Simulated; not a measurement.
The numbers below are computed, except where a source is named.
Q: The dubnium ion Db4+ is in [Rn] 5f14 6d1. Level of theory: scalar-relativistic Kohn-Sham, r2SCAN, spin-polarised, spherical densities, finite nucleus; meta-GGA in the generalised Kohn-Sham scheme; Fermi nuclear charge, rms radius of each element as measured or else 0.836 A^(1/3) + 0.57 fm (a radial shooting solver on a logarithmic mesh with Libxc functionals). Open shells are filled with parallel spins first. One electron is removed from 6d, 6p, 6s, 5f in turn, with full relaxation. Which removal costs least, and what does each cost?

A: 6d 43.558 eV; 5f 73.162 eV; 6p 83.492 eV; 6s 132.98 eV. The 6d electron leaves first.

Cost: 5 timed runs behind this needed 0.28 to 0.31 s of wall time each (median 0.28 s), on one thread (processor not recorded).
